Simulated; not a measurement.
One change: `Cl[SiH2]C1=CS1` becomes `[SiH3]C1=CS1`.

PBE0-D4/def2-TZVP geometries, multiplicity 1. Each molecule was computed in one conformer, which needn't be the lowest.

```csv
property,`Cl[SiH2]C1=CS1`
size of the dipole moment (B3LYP/def2-TZVPP) / D,0.89
HOMO energy (PBE/def2-TZVPP) / eV,-4.73
HOMO–LUMO gap (PBE0/def2-TZVPP) / eV,4.53
size of the dipole moment (PBE/def2-TZVPP) / D,0.90
HOMO–LUMO gap (B3LYP/def2-TZVPP) / eV,4.12
size of the dipole moment (ωB97M-V/def2-TZVPP) / D,0.92
```

(1) Give the same properties after the change, and the shifts. (An estimate is asked.)

## Answers

(1) The calculation gave: 
| property | `[SiH3]C1=CS1` | shift |
| --- | --- | --- |
| size of the dipole moment (B3LYP/def2-TZVPP) / D | 2.12 | 1.23 |
| HOMO energy (PBE/def2-TZVPP) / eV | -4.54 | 0.19 |
| HOMO–LUMO gap (PBE0/def2-TZVPP) / eV | 4.54 | 0.01 |
| size of the dipole moment (PBE/def2-TZVPP) / D | 2.04 | 1.14 |
| HOMO–LUMO gap (B3LYP/def2-TZVPP) / eV | 4.13 | 0.01 |
| size of the dipole moment (ωB97M-V/def2-TZVPP) / D | 2.14 | 1.22 |

Dipoles are sizes alone; their direction can turn.

B3LYP here is the variant with VWN-RPA as its local correlation; programs differ in this.

Positive LUMOs are unbound, so they and the gaps depend on the basis.

Wall times of runs on species here (8 atoms): PBE0-D4/def2-TZVPP single point (2 runs), 3.3 to 5.5 s each; B97M-V/def2-TZVPP single point (2 runs), 11 to 14 s each; PBE0-D4/def2-TZVP relaxation (2 runs), 32 to 69 s each; PBE0-D4/def2-TZVP vibrational analysis (2 runs), 2.1 to 3.8 min each. They ran on 2 threads of Arm Neoverse V1. The hosts were shared, so the times are rough. The program was a development build.
